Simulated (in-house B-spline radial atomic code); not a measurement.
**Ionising At²⁺ with different functionals**

Computed with an all-electron radial atomic-structure program (B-spline basis): four-component Dirac-Coulomb Hamiltonian, Fermi nucleus of rms radius 5.53912 fm, spin-restricted, spherical fractional occupations for the functionals, and exact exchange of hybrids averaged over the configuration. The ionisation energy is the difference of two self-consistent energies, [Xe] 4f14 5d10 6s2 6p3 → [Xe] 4f14 5d10 6s2 6p2, without Breit or QED terms; ε is the level of the shell that loses the electron (mean over j). The electron is taken from both j subshells in proportion to 2j + 1, so the result is a j average, not the step between ground levels.

```tsv
method	rung	ΔSCF (eV)	-ε(6p) (eV)
B97-1	global hybrid	?	?
BHandHLYP	global hybrid	27.91	25.78
HSE06	range-separated hybrid	27.95	24.20
wB97X	range-separated hybrid	?	?
```

Q: What does B97-1 give?

A: ΔSCF 27.85 eV, and -ε(6p) = 24.30 eV.

Q: What does wB97X give?

A: ΔSCF 27.87 eV, and -ε(6p) = 26.95 eV.

Q: Among the functionals, which spreads more, the ΔSCF values or the orbital energies?

A: The orbital energies: ΔSCF values span about 0.10 eV and the orbital energies 2.75 eV; here energy differences depend much less on the functional than eigenvalues do.

Q: How do they compare with the NIST value?

A: NIST lists 26.58 eV ± 0.05 (semi-empirical, ground level to ground level). Errors run from +1.27 to +1.37 eV. The correlated functionals all miss on the same side by more than they spread, so the cause is common to them (Breit-QED terms, spin polarisation, the choice among j levels, multiplet and fine-structure energies, or a listed next ion that isn't the cheapest removal here) and closeness doesn't rank the functionals.

Cost: 4 timed runs behind this needed 3.9 to 17 s of wall time each, on one thread (processor not recorded).
